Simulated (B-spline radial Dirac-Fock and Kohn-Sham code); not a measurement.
# Magnetic form factor of the 5d shell of Rf²⁷⁺

System: the Rf²⁷⁺ ion in the configuration 1s2 2s2 2p6 3s2 3p6 3d10 4s2 4p6 4d10 4f14 5s2 5p6 5d9 (predicted ground configuration).

Method: configuration-average Dirac-Fock orbitals. Computed with a B-spline atomic structure program. ⟨j_K⟩ is the integral of the 5d radial density with the spherical Bessel function j_K(4πsr), s = sin θ/λ.

| s (Å⁻¹) | ⟨j0⟩ | ⟨j2⟩ | ⟨j4⟩ |
| --- | --- | --- | --- |
| 0 | 1.0000 | 0.0000 | 0.0000 |
| 0.05 | 0.9920 | 0.0032 | 0.0000 |
| 0.1 | 0.9683 | 0.0126 | 0.0001 |
| 0.15 | 0.9298 | 0.0277 | 0.0003 |
| 0.2 | 0.8781 | 0.0476 | 0.0008 |
| 0.25 | 0.8151 | 0.0713 | 0.0019 |
| 0.3 | 0.7432 | 0.0973 | 0.0039 |
| 0.35 | 0.6650 | 0.1244 | 0.0068 |
| 0.4 | 0.5831 | 0.1512 | 0.0110 |
| 0.45 | 0.5002 | 0.1763 | 0.0165 |
| 0.5 | 0.4187 | 0.1985 | 0.0233 |
| 0.6 | 0.2684 | 0.2309 | 0.0409 |
| 0.7 | 0.1451 | 0.2437 | 0.0623 |
| 0.8 | 0.0553 | 0.2366 | 0.0850 |
| 0.9 | -0.0005 | 0.2125 | 0.1060 |
| 1 | -0.0268 | 0.1770 | 0.1225 |
| 1.1 | -0.0306 | 0.1359 | 0.1325 |
| 1.2 | -0.0198 | 0.0950 | 0.1350 |
| 1.4 | 0.0178 | 0.0293 | 0.1195 |
| 1.6 | 0.0474 | -0.0043 | 0.0864 |

Radial moments of the shell: ⟨r²⟩ = 0.4363, ⟨r⁴⟩ = 0.2659, ⟨r⁶⟩ = 0.2078 in powers of bohr.
